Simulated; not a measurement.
The numbers below are computed, except where a source is named.
Species: No LXXXVII. Configuration: [Ne] 3s2 3p4 (the NIST ground configuration). Level of theory: Dirac Kohn-Sham, exchange-only PBE, spin-unpolarised, spherical densities, finite nucleus; open shells fill j = l - 1/2 first; Fermi nuclear charge, rms radius 5.9 fm (estimated from 0.836 A^(1/3) + 0.57 fm) (a radial shooting solver on a logarithmic mesh with Libxc functionals).

Radial electron density D(r) = 4 pi r^2 rho(r):

```
   r/bohr * D(r) (the largest magnitude, 178, reaches the edge; | marks zero)
0.0007593 |        *
0.0008425 |         *
0.0009349 |           *
 0.001046 |            *
  0.00116 |              *
 0.001287 |                *
  0.00144 |                  *
 0.001598 |                    *
 0.001787 |                       *
 0.001983 |                         *
   0.0022 |                            *
 0.002461 |                               *
 0.002731 |                                 *
  0.00303 |                                    *
 0.003389 |                                       *
 0.003761 |                                          *
 0.004207 |                                            *
 0.004668 |                                               *
 0.005179 |                                                *
 0.005793 |                                                  *
 0.006428 |                                                   *
  0.00719 |                                                   *
 0.007978 |                                                  *
 0.008852 |                                                  *
 0.009901 |                                                *
  0.01099 |                                              *
  0.01219 |                                             *
  0.01363 |                                           *
  0.01513 |                                          *
  0.01692 |                                          *
  0.01878 |                                           *
  0.02083 |                                            *
   0.0233 |                                               *
  0.02586 |                                                  *
  0.02869 |                                                    *
  0.03209 |                                                      *
  0.03561 |                                                      *
  0.03983 |                                                    *
   0.0442 |                                                *
  0.04904 |                                          *
  0.05485 |                                   *
  0.06086 |                             *
  0.06808 |                        *
  0.07554 |                     *
  0.08382 |                    *
  0.09375 |                    *
    0.104 |                    *
   0.1154 |                   *
   0.1291 |                *
   0.1433 |             *
   0.1602 |         *
   0.1778 |     *
   0.1973 |  *
   0.2207 | *
   0.2448 |*
   0.2717 *
   0.3039 *
   0.3372 *
   0.3771 *
   0.4185 *
```

D(r) has 3 maxima, at r = 0.00708, 0.0337, 0.0992 bohr, and minima at 0.0164, 0.0872 bohr, inside which lie 2.22, 10.87 electrons.

Time and hardware: the calculation behind this took 0.05 s on one thread (processor not recorded).
